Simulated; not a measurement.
Start from `B[SiH2][SiH](C)F` and change one atom or group to get `C[SiH](F)CS`.

PBE0-D4/def2-TZVP geometries, multiplicity 1. Each molecule was computed in one conformer, which needn't be the lowest.

```tsv
property	`B[SiH2][SiH](C)F`
size of the dipole moment (ωB97M-V/def2-TZVPP) / D	1.46
size of the dipole moment (PBE/def2-TZVPP) / D	1.63
HOMO energy (B3LYP/def2-TZVPP) / eV	-7.56
HOMO energy (PBE/def2-TZVPP) / eV	-6.66
HOMO energy (PBE0/def2-TZVPP) / eV	-7.75
LUMO energy (PBE/def2-TZVPP) / eV	-3.37
```

(1) What does the change do to each property? (An estimate is asked.)

Answers

(1) Computed: 
| property | `C[SiH](F)CS` | shift |
| --- | --- | --- |
| size of the dipole moment (ωB97M-V/def2-TZVPP) / D | 1.62 | 0.16 |
| size of the dipole moment (PBE/def2-TZVPP) / D | 1.56 | -0.07 |
| HOMO energy (B3LYP/def2-TZVPP) / eV | -6.61 | 0.95 |
| HOMO energy (PBE/def2-TZVPP) / eV | -5.61 | 1.05 |
| HOMO energy (PBE0/def2-TZVPP) / eV | -6.85 | 0.90 |
| LUMO energy (PBE/def2-TZVPP) / eV | -0.53 | 2.84 |

With PBE0 the HOMO rises by 0.90 eV and the LUMO rises by 2.87 eV, so the gap widens by about 1.97 eV. PBE moves the HOMO by 1.05 eV and ωB97M-V by 0.68 eV. Dipoles are sizes alone; their direction can turn.

B3LYP here is the variant with VWN-RPA as its local correlation; programs differ in this.

Positive LUMOs are unbound, so they and the gaps depend on the basis.

Wall-clock times of runs on species here (12 to 13 atoms): PBE0-D4/def2-TZVPP single point (2 runs), 3.1 to 4 s each; B97M-V/def2-TZVPP single point, 8 s; wB97M-V/def2-TZVPP single point (2 runs), 11 to 15 s each; PBE0-D4/def2-TZVP relaxation (2 runs), 38 s to 1.9 min each; PBE0-D4/def2-TZVP vibrational analysis, 2.6 min. They ran on 4 threads of AMD EPYC 7B13 or Arm Neoverse V1. The hosts were shared with other jobs. The program was a development build.
